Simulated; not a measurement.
Mo+, 41 electrons, occupied as [Kr] 4d5. Calculated with a radial shooting solver on a logarithmic mesh with Libxc functionals: non-relativistic Kohn-Sham, exchange-only B88, spin-polarised, spherical densities, point nucleus; open shells are filled with parallel spins first (spin-orbit coupling, left out, can overturn this in heavy ions); relativity is left out, which matters for an element this heavy.

Unscreened Slater integrals over Kohn-Sham orbitals (hartree). They are taken over the spin-up orbitals.

\begin{tabular}{lr}
integral & value \\ \hline
F0(4d,4d) & 0.48772 \\
F2(4d,4d) & 0.23775 \\
F4(4d,4d) & 0.15290 \\
F0(4d,4p) & 0.57303 \\
F2(4d,4p) & 0.26926 \\
G1(4d,4p) & 0.33057 \\
G3(4d,4p) & 0.19963 \\
F0(4d,4s) & 0.58975 \\
G2(4d,4s) & 0.23502 \\
F0(4d,3d) & 0.67510 \\
F2(4d,3d) & 0.10816 \\
F4(4d,3d) & 0.044963 \\
G0(4d,3d) & 0.033543 \\
G2(4d,3d) & 0.037483 \\
G4(4d,3d) & 0.028144 \\
F0(4p,4p) & 0.71751 \\
F2(4p,4p) & 0.37624 \\
F0(4p,4s) & 0.75034 \\
G1(4p,4s) & 0.51010 \\
F0(4p,3d) & 0.93400 \\
F2(4p,3d) & 0.20926 \\
G1(4p,3d) & 0.066382 \\
G3(4p,3d) & 0.063981 \\
F0(4s,4s) & 0.78847 \\
F0(4s,3d) & 1.0097 \\
G2(4s,3d) & 0.078292 \\
F0(3d,3d) & 2.1968 \\
F2(3d,3d) & 1.0831 \\
F4(3d,3d) & 0.68833 \\
\end{tabular}

Derived for the open shells (J is the average intra-shell exchange parameter used in DFT+U). 4d: Racah B = F2/49 - 5 F4/441 = 0.003118 hartree, C = 35 F4/441 = 0.01214 hartree, C/B = 3.89, F4/F2 = 0.643, J = (F2 + F4)/14 = 0.02790 hartree.

The calculation behind this took 0.28 s of wall time on one thread (processor not recorded).
